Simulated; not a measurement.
Results of a calculation; reference values are marked as such.
Task: The mean radii <r> (bohr) of the occupied orbitals of an atom or ion are listed with their occupations. Code: a radial shooting solver on a logarithmic mesh with Libxc functionals. Model: Dirac Kohn-Sham, PBE, spin-unpolarised, spherical densities, finite nucleus; Fermi nuclear charge, rms radius of each element as measured or else 0.836 A^(1/3) + 0.57 fm.

| orbital | occ. | <r> |
|---|---|---|
| 1s1/2 | 2 | 0.01240 |
| 2s1/2 | 2 | 0.05117 |
| 2p1/2 | 2 | 0.04100 |
| 2p3/2 | 4 | 0.05209 |
| 3s1/2 | 2 | 0.1336 |
| 3p1/2 | 2 | 0.1249 |
| 3p3/2 | 4 | 0.1448 |
| 3d3/2 | 4 | 0.1244 |
| 3d5/2 | 6 | 0.1301 |
| 4s1/2 | 2 | 0.2885 |
| 4p1/2 | 2 | 0.2856 |
| 4p3/2 | 4 | 0.3236 |
| 4d3/2 | 4 | 0.3177 |
| 4d5/2 | 6 | 0.3287 |
| 4f5/2 | 6 | 0.3121 |
| 4f7/2 | 8 | 0.3173 |
| 5s1/2 | 2 | 0.5849 |
| 5p1/2 | 2 | 0.6017 |
| 5p3/2 | 4 | 0.6754 |
| 5d3/2 | 4 | 0.7269 |
| 5d5/2 | 6 | 0.7490 |
| 6s1/2 | 2 | 1.122 |
| 5f5/2 | 1.28571 | 0.8778 |
| 5f7/2 | 1.71429 | 0.8888 |

Name the element and its charge. Open shells, if any, are shared by 2j + 1.

Result: Z = 98, californium, charge +15: Cf15+ in [Hg] 5f3. The 1s radius gives Z: for a bare nucleus <r> = (2 gamma + 1)/(2Z) with gamma = sqrt(1 - (Z/c)^2), 0.01223 bohr for Z = 98, and screening makes it slightly larger (0.01240 here). The occupations add up to 83, and the charge is Z minus that.

Time and hardware: the calculation behind this needed 0.28 s of wall time on one thread (processor not recorded).
